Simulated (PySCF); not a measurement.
# Worked example: chemical shift, span and skew from a shielding tensor

Al(H)2(F)(HNMe2) (C2H9AlFN), SMILES CNC.[F][AlH2] (of its parts, which are bonded in the computed structure), neutral, multiplicity 1. Atoms are numbered in the order given.

```xyz
14

Al     1.0297     0.6817     0.2804
H      2.0997    -0.1357     1.1367
H      1.3456     1.1865    -1.1992
F      0.0191     1.7036     1.1866
C      0.1469    -1.8364    -0.9712
N     -0.3663    -0.7863    -0.0726
C     -1.6379    -0.1923    -0.5335
H     -0.5900    -2.6434    -1.1174
H      0.3832    -1.3862    -1.9458
H      1.0706    -2.2562    -0.5485
H     -0.5203    -1.1989     0.8517
H     -2.4227    -0.9570    -0.6555
H     -1.4634     0.3017    -1.5004
H     -1.9512     0.5701     0.1909
```

Geometry optimised at B3LYP-D3(BJ)/def2-SVP. The structure was generated by enumeration; whether it is a known compound was not checked.

GIAO shieldings from PBE/pcSseg-1 in PySCF, non-relativistic, no solvent. The symmetric part of the tensor of C5 has the principal values 122.5, 125.6, 183.4 ppm. The same nucleus in TMS has σ = 182.0 ppm at this level (PySCF, at its B3LYP-D3(BJ)/def2-TZVP geometry).

Work out the isotropic shielding, the ¹³C shift against TMS, the span and the skew.


σ(iso) = (σ11 + σ22 + σ33)/3 = 143.8 ppm. δ = σ(ref) − σ(iso) = 182.0 − (143.8) = 38.2 ppm.
Span Ω = σ33 − σ11 = 60.9 ppm. Skew κ = 3(σ(iso) − σ22)/Ω = 0.90. Tumbling in solution averages the tensor to δ; in a static solid the shielding alone would spread this spin-1/2 line over Ω.
